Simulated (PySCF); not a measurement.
**How methods differ on the electron affinity of Po**

Po⁻ [Xe] 4f14 5d10 6s2 6p5 (2P) → Po [Xe] 4f14 5d10 6s2 6p4 (3P), as a difference of total energies. All numbers are calculated (PySCF 2.14, the spin-free X2C one-electron Hamiltonian (Gaussian nucleus), in aug-cc-pVTZ-DK3 (9s8p6d3f, 84 functions)). Correlated levels: valence: [Xe] 4f14 5d10 frozen. The calculations carry no spin-orbit coupling.

```csv
method,electron affinity (eV)
UHF,0.921
LDA,2.228
PBE,1.963
PBE0,1.903
r2SCAN,1.881
TPSS,1.932
B3LYP,2.042
MP2 (valence),1.697
SCS-MP2 (valence),1.699
```

**Question.** How much does correlation contribute at MP2 (valence)?

**Answer.** 1.697 − (0.921) = 0.776 eV, measured against UHF.

Spin-orbit coupling is strong in these open shells (close to jj coupling). The scalar numbers leave it out and a first-order estimate fails, so it can dominate the gap to the real levels.

In the anion the highest occupied orbital energy is positive at LDA, PBE, r2SCAN, TPSS, B3LYP, a self-interaction effect; the basis confines that electron, and the energy difference can still be sensible.
